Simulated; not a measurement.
Consider the redistribution: `[CH3][Sn][NH2]` + `[SiH3][O][Sc]([Cl])[O][SiH3]` → `[NH2][Sn][O][SiH3]` + `[CH3][Sc]([Cl])[O][SiH3]`.

Calculated with an electronic-structure code (gas phase, PBE0-D4/def2-TZVP geometries, no zero-point term in ΔE). CCSD(T)/CBS adds triple-zeta CCSD(T) − MP2 to the extrapolated MP2 energy (def2 sets, frozen cores). def2 core potentials past Kr. For Sc, Sn outer-core shells are correlated without core-valence functions, which leaves a few kJ/mol of doubt a bond. Scalar relativity is left out up to krypton. One conformer a species, not always the lowest.

`[CH3][Sn][NH2]`:

```xyz
8

C    -0.069   -1.342    0.043
Sn   -1.383    0.340   -0.460
N     0.051    1.703   -0.075
H     0.881   -1.252   -0.491
H    -0.523   -2.302   -0.206
H     0.142   -1.329    1.117
H    -0.087    2.698   -0.158
H     0.988    1.485    0.230
```

`[SiH3][O][Sc]([Cl])[O][SiH3]`:

Cartesian coordinates in Å:
```
Si 2.186 1.970 0.612
O 1.556 0.518 0.199
Sc 0.749 -1.104 -0.264
Cl 2.019 -2.982 -0.719
O -1.117 -1.158 -0.350
Si -2.752 -1.134 -0.411
H 3.621 2.036 0.228
H 2.069 2.170 2.082
H 1.451 3.061 -0.082
H -3.301 -2.426 0.079
H -3.201 -0.917 -1.812
H -3.280 -0.034 0.439
```

`[NH2][Sn][O][SiH3]`:

```xyz
9

N     1.261   -1.011    1.275
Sn    2.193   -0.019   -0.205
O     0.526    0.694   -1.022
Si   -1.092    0.722   -0.892
H     0.260   -1.027    1.407
H     1.735   -1.552    1.981
H    -1.575   -0.068    0.283
H    -1.727    0.144   -2.108
H    -1.581    2.118   -0.720
```

`[CH3][Sc]([Cl])[O][SiH3]`:

```xyz
11

C     1.154    1.090   -1.784
Sc   -0.655    0.143   -1.069
Cl   -2.433   -0.137   -2.525
O    -0.578   -0.446    0.703
Si   -0.513   -0.979    2.248
H     1.914    0.336   -2.032
H     0.976    1.675   -2.694
H     1.608    1.754   -1.039
H     0.143    0.040    3.111
H     0.269   -2.243    2.315
H    -1.884   -1.233    2.765
```

```csv
species,CCSD/CBS(def2) energy (Eh)
`[CH3][Sn][NH2]`,-309.77690
`[SiH3][O][Sc]([Cl])[O][SiH3]`,-1952.32581
`[NH2][Sn][O][SiH3]`,-636.04607
`[CH3][Sc]([Cl])[O][SiH3]`,-1626.01730
```

Q: Work out ΔE.

A: ΔE = (-636.04607) + (-1626.01730) − (-309.77690) − (-1952.32581) = 0.03934 Eh = +103.3 kJ/mol. CCSD(T)/CBS gives +103.7 kJ/mol.

Largest T1 diagnostic among the species: 0.016.

At CCSD(T), def2-SVP lies +29.5 kJ/mol from the extrapolated value and def2-TZVPP +7.8 kJ/mol. Leaving LDA and LC-ωPBE aside and taking each functional with its dispersion term where it has one, the values, not all of them listed here, spread over 13.3 kJ/mol, from B97M-V to PBE-QIDH.

Wall-clock times of runs on species here (8 to 12 atoms): PBE0-D4/def2-TZVPP single point (4 runs), 2 to 26 s each on 2 to 4 threads, plus one NVIDIA H100 GPU for 2 of the runs; B97M-V/def2-TZVPP single point (4 runs), 5.5 to 49 s each on 2 to 4 threads, plus one NVIDIA H100 GPU for 2 of the runs; CCSD(T)/def2-TZVPP single point (4 runs), 7 s to 2.2 min each on 2 to 4 threads, plus one NVIDIA H100 GPU for 2 of the runs; PBE0-D4/def2-TZVP vibrational analysis (4 runs), 75 s to 4.3 min each on 2 to 4 threads, plus one NVIDIA H100 GPU for 2 of the runs. They ran on AMD EPYC 7R13 or Arm Neoverse V2 (where recorded). Some hosts and some GPUs were shared, so the times are rough. The program was a development build.
